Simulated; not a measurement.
Species: Fe2+. Configuration: [Ar] 3d6. Calculated with a radial shooting solver on a logarithmic mesh with Libxc functionals: non-relativistic Kohn-Sham, TPSS, spin-polarised, spherical densities, point nucleus; open shells are filled with parallel spins first; meta-GGA in the generalised Kohn-Sham scheme.

Normalised radial functions P(r) = r R(r), r in bohr:

r	3s down	3d up	4s down
0.001925	0.0540	0.0000	0.0163
0.002506	0.0692	0.0000	0.0209
0.00329	0.0890	0.0000	0.0268
0.004283	0.1129	0.0000	0.0340
0.005578	0.1420	0.0000	0.0428
0.007321	0.1777	0.0001	0.0535
0.009533	0.2177	0.0001	0.0656
0.01241	0.2615	0.0003	0.0788
0.01616	0.3056	0.0006	0.0920
0.02122	0.3447	0.0013	0.1038
0.02763	0.3660	0.0026	0.1101
0.03597	0.3564	0.0054	0.1071
0.04722	0.2952	0.0112	0.0885
0.06148	0.1696	0.0221	0.0504
0.08006	-0.0269	0.0423	-0.0091
0.1051	-0.2824	0.0796	-0.0862
0.1368	-0.5208	0.1407	-0.1573
0.1782	-0.6480	0.2352	-0.1930
0.232	-0.5534	0.3685	-0.1590
0.3045	-0.1686	0.5418	-0.0352
0.3965	0.4040	0.7227	0.1407
0.5163	0.9531	0.8761	0.2889
0.6777	1.2283	0.9514	0.3069
0.8825	1.1098	0.9130	0.1433
1.149	0.7517	0.7811	-0.1524
1.508	0.3671	0.5880	-0.4731
1.964	0.1297	0.3860	-0.6696
2.557	0.0305	0.2128	-0.6755
3.33	0.0043	0.0941	-0.5045
4.371	0.0003	0.0292	-0.2630
5.692	0.0000	0.0060	-0.0929
7.411	0.0000	0.0007	-0.0200

3s down: eigenvalue -108.42 eV, 2 radial nodes at r = 0.0776, 0.331 bohr, <r> = 0.822 bohr, 90 % of the charge inside 1.23 bohr. 3d up: eigenvalue -27.250 eV, 0 radial nodes, <r> = 1.06 bohr, 90 % of the charge inside 1.81 bohr. 4s down (empty): eigenvalue -18.724 eV, 3 radial nodes at r = 0.0773, 0.322, 1.01 bohr, <r> = 2.60 bohr, 90 % of the charge inside 3.83 bohr.

Cost: the calculation behind this took 0.22 s of wall time on one thread (processor not recorded).
